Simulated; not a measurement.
`C[SiH2][NH][ZnH]` + CH₃OH → `CO[SiH2]C` + `[NH2][ZnH]` at 500 K and 1 bar (ligand exchange at the Si–N bond).

Gas-phase electronic energies from the program, PBE0-D4/def2-TZVP geometries. CBS: MP2 limit from def2 TZ/QZ plus the TZ coupled-cluster correction, frozen cores. This one scheme is used for every species. Scalar relativity is left out up to krypton. Each species was taken in one conformer, which may not be the lowest.

```
           species  CCSD(T)/CBS energy (Eh)  H − E (kJ/mol)  S (J/(mol·K))
`C[SiH2][NH][ZnH]`              -2164.46335           247.7          425.8
             CH₃OH               -115.61712           157.0          265.4
       `CO[SiH2]C`               -445.20896           297.6          399.4
      `[NH2][ZnH]`              -1834.88092           106.3          294.3
```

H − E and S are ideal-gas, rigid-rotor, harmonic terms from PBE0-D4/def2-TZVP, for one conformer and one mirror image of each species. 1 Eh = 2625.50 kJ/mol, R = 8.31446 J/(mol·K).

By hand: ΔE, ΔH, ΔS and ΔG.

ΔE = (-445.20896) + (-1834.88092) − (-2164.46335) − (-115.61712) = -0.00941 Eh = -24.7 kJ/mol. Δ(H − E) = 297.6 + 106.3 − 247.7 − 157.0 = -0.8, so ΔH = -25.5 kJ/mol. ΔS = 399.4 + 294.3 − 425.8 − 265.4 = 2.5 J/(mol·K). ΔG = -25.5 − 500 × (2.5)/1000 = -26.8 kJ/mol.

By hand: the equilibrium constant, and the temperature at which ΔG would vanish if ΔH and ΔS stayed fixed.

log₁₀ K = −ΔG/(RT ln 10) = 2.8. ΔH and −TΔS have one sign here, so there is no such temperature. One of them is within its doubt of zero, so this could turn.

The number of gas molecules stays the same, so ΔS is small and ΔH decides. A doubt of 5 kJ/mol in ΔE shifts log₁₀ K by 0.5 here. Other conformers and mirror images would add mixing entropy, several J/(mol·K) or more a flexible species. Modes under 60 cm⁻¹, often nearly free rotors, make the harmonic entropy too high. These are equilibria of isolated gas molecules and say nothing of rates. Largest T1 diagnostic: 0.016 (customary marks: 0.02 for closed shells, 0.045 for open ones).

Wall-clock times of runs on species here (5 to 12 atoms): PBE0-D4/def2-TZVP relaxation (4 runs), 6 to 52 s each; PBE0-D4/def2-TZVP vibrational analysis (4 runs), 24 s to 2.6 min each. They ran on 2 to 4 threads of Arm Neoverse V2 or Intel Xeon Platinum 8488C (where recorded). Some hosts were shared with other jobs. The program was a development build.
